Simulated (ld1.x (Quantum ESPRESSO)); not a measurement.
Building the PAW potential for lanthanum (La) (PBEsol, scalar-relativistic).

lanthanum, PAW, made with ld1.x (Quantum ESPRESSO) 7.5 (PBEsol, scalar-relativistic). Core [Xe], reference 4f0 5d1 6s2 6p0. Waves: 6s (bound): rcut 2.65, rcutus 3.25 bohr; 6s channel at 0.2 Ry: rcut 2.65, rcutus 3.25 bohr; 6p (bound, empty): rcut 3.10, rcutus 3.70 bohr; 6p channel at 0.5 Ry: rcut 3.10, rcutus 3.70 bohr; 5d (bound): rcut 2.60, rcutus 3.30 bohr; 5d channel at 0.7 Ry: rcut 2.60, rcutus 3.30 bohr; 4f (bound, empty): rcut 1.50, rcutus 1.95 bohr; 4f channel at 2.65 Ry: rcut 1.50, rcutus 1.95 bohr. Local part: all-electron potential smoothed inside 2.90 bohr (lloc = -2). Core correction: Bessel-smoothed model core, default radius (core density twice the valence density). Augmentation charge: PSQ, inside the norm-conserving radii.

Question: Is a potential produced?

Answer: No. ld1.x (Quantum ESPRESSO) 7.5 stopped with "new_paw_hamiltonian: negative rho": the pseudo-density turned negative during the self-consistent test, most likely because a state had been found with a wrong node count and its wave set to zero before. Before that it printed "Warning: n=1, l=0 expected 0 nodes, found 1".

The run behind this lasted 0.63 s of wall time on one thread (processor not recorded).
